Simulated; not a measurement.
Reading a saddle point

A first-order saddle point of GeNH5S, closed shell, PBE0-D4/def2-TZVP, with one imaginary mode of 576i cm⁻¹:

| atom | x (Å) | y (Å) | z (Å) |
| --- | --- | --- | --- |
| Ge1 | -0.2385 | -0.1031 | 0.9294 |
| S2 | 1.4482 | 0.4656 | -1.0515 |
| N3 | -1.4347 | -0.0780 | -0.3360 |
| H4 | 0.0302 | 0.2595 | -1.2601 |
| H5 | 0.4306 | -1.4412 | 1.2695 |
| H6 | 0.0370 | 0.9621 | 2.0138 |
| H7 | 1.7342 | -0.8281 | -1.2729 |
| H8 | -2.0071 | 0.7634 | -0.2923 |

Program: an electronic-structure code. Basis: def2-TZVPP and def2-QZVPP. Cores are frozen in the correlated methods. Filled d shells of the heavier atoms are correlated. The def2 sets are not built for correlating such inner shells, so the correlated values are less sure here. Extrapolation: Hartree–Fock as exp(−7.88 √X), correlation as X^−2.97.

**Question.** Which contacts change along the imaginary mode, and what lies on either side? (Judge from chemistry; the calculation decides.)

**Answer.** The calculation gives: The step is GeNH₅S ([NH2][GeH2][SH]) → GeNH₃ ([NH][GeH2]) + H₂S, with the molecules in contact on both sides. Shortening one way: S2–H4; lengthening the same way: Ge1–S2, N3–H4.
```json
{"pair": "S2–H4", "one side (Å)": "3.48", "saddle (Å)": "1.45", "other side (Å)": "1.34"}
{"pair": "Ge1–S2", "one side (Å)": "2.22", "saddle (Å)": "2.66", "other side (Å)": "2.99"}
{"pair": "N3–H4", "one side (Å)": "1.01", "saddle (Å)": "1.76", "other side (Å)": "3.14"}
```

**Question.** Which side is lower, and how far does the saddle lie above each? (Judge from chemistry; the value comes from the calculation.)

**Answer.** By the calculation: The side with Ge1–S2, N3–H4 short is lower by 60.22 kcal/mol; the saddle lies 67.50 kcal/mol above it and 7.28 kcal/mol above the other (CCSD(T) at an estimated basis limit (MP2 extrapolated from triple and quadruple zeta, plus CCSD(T) − MP2 in triple zeta); electronic energies).

The T1 diagnostic stays at or below 0.018.

Labels in which every atom is bracketed show which atoms are joined, not bond orders.

For scale, one of the runs: CCSD(T)/def2-TZVPP, 191 basis functions (an equivalent command: `dft run in.yaml --threads 4`). Hardware: 4 CPU threads, shared host. Wall time 48 s; peak host memory 2 GiB.
